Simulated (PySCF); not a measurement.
Estimate the missing entries of this data sheet.

Compound: C₈H₁₁F₃.
SMILES: `C=CC(F)(F)C/C=C(/C)CF`

Conformer (atom-mapped SMILES and torsion angles): `[CH2:1]=[CH:2][C:3]([F:4])([F:5])[CH2:6]/[CH:7]=[C:8](/[CH3:9])[CH2:10][F:11]`: C1–C2–C3–F4 121°, C2–C3–C6–C7 65°, C3–C6–C7–C8 -100°, C7–C8–C10–F11 6°.

```csv
property,level,value
point group,PBE0-D3(BJ)/def2-SVP,?
"rotational constants A, B, C",PBE0-D3(BJ)/def2-SVP,"1.554, 0.701, 0.663 GHz"
dipole moment,B3LYP/def2-SVPD,?
HOMO energy,B3LYP/def2-SVPD,?
LUMO energy,B3LYP/def2-SVPD,-0.54 eV
lowest singlet excitation,TDDFT B3LYP/def2-SVPD,?
strongest line among the 10 lowest singlet transitions,TDDFT B3LYP/def2-SVPD,"S3 at 6.69 eV (185 nm, f = 0.321)"
lowest triplet excitation (Tamm–Dancoff),TDA B3LYP/def2-SVPD,4.24 eV
static isotropic polarisability,B3LYP/def2-SVPD,99.9 au
electronic spatial extent ⟨r²⟩ about the centre of nuclear charge,B3LYP/def2-SVPD,1910 bohr²
13C chemical shifts (computed TMS as zero) by class,GIAO PBE0/pcSseg-1,?
1H chemical shifts (computed TMS as zero) by class,GIAO PBE0/pcSseg-1,?
"isotropic shieldings of nuclei other than C and H, by class",GIAO PBE0/pcSseg-1,?
largest of the computed one-bond spin–spin couplings (means over like bonds),"B3LYP/pcJ-1, spin–dipole term left out for some pairs","19F–13C -295.5 (×2), 19F–13C -240.4, 13C–1H +171.0, 13C–1H +170.1, 13C–1H +169.3, 13C–1H +163.2, 13C–1H +153.4 (×2), 13C–1H +137.3 (×2) Hz"
```

Electronic properties: PySCF, gas phase, density fitting. The structure is a single PBE0-D3(BJ)/def2-SVP conformer in the gas phase; no vibrational or solvent corrections. NMR classes are plain means over equivalent atoms (diastereotopic ones count apart unless rotation or inversion swaps them), as if these changed places fast; in this geometry the members of some classes differ.

Question: Give the 1H chemical shifts (computed TMS as zero) by class.

Answer: 6.06 (1 H), 5.87 (1 H), 5.66 (1 H), 5.50 (1 H), 4.99 (2 H), 2.87 (2 H), 1.52 (3 H) ppm.

Question: What are the 13C chemical shifts (computed TMS as zero) by class?

Answer: 143.7 (1 C), 142.2 (1 C), 128.0 (1 C), 126.2 (1 C), 123.4 (1 C), 88.5 (1 C), 38.0 (1 C), 21.6 (1 C) ppm.

Question: Give the HOMO energy.

Answer: -7.10 eV.

Question: What is the dipole moment?

Answer: 3.83 D.

Question: The point group?

Answer: C1.

Question: What is the lowest singlet excitation?

Answer: 5.76 eV (215 nm, f = 0.003).

Question: What are the isotropic shieldings of nuclei other than C and H, by class?

Answer: 297 (2 F), 420 (1 F) ppm.

No computed singlet falls in the visible range (750 to 380 nm, 1.65 to 3.26 eV); S1 lies 2.50 eV above its blue end. The rotational constants make it an asymmetric top with κ = (2B − A − C)/(A − C) = -0.91, nearer the prolate limit (−1). The principal polarisabilities are 90.3, 95.6 and 113.7 au; their mean is the isotropic value. With B = h/(8π²I), that is 505.379 GHz u Å² over I, the principal moments of inertia are 325.1, 721.1 and 762.4 u Å² (most abundant isotopes). The dipole equals about 12.8 × 10⁻³⁰ C·m (1 D = 3.33564 × 10⁻³⁰ C·m).

One-bond C–F couplings are unscaled; at this level they come out some 30 % too large in size.

Wall times with 22 atoms in the input: PBE0/pcSseg-1 NMR shielding, 24 s; TDDFT B3LYP/def2-SVPD, 50 s; B3LYP/pcJ-1 indirect spin-spin coupling, 1.7 min; PBE0-D3(BJ)/def2-SVP geometry optimisation, 3.4 min. They ran on 2 threads of Intel Xeon Platinum 8581C. This isn't a like-for-like benchmark. The hosts were shared with other jobs.
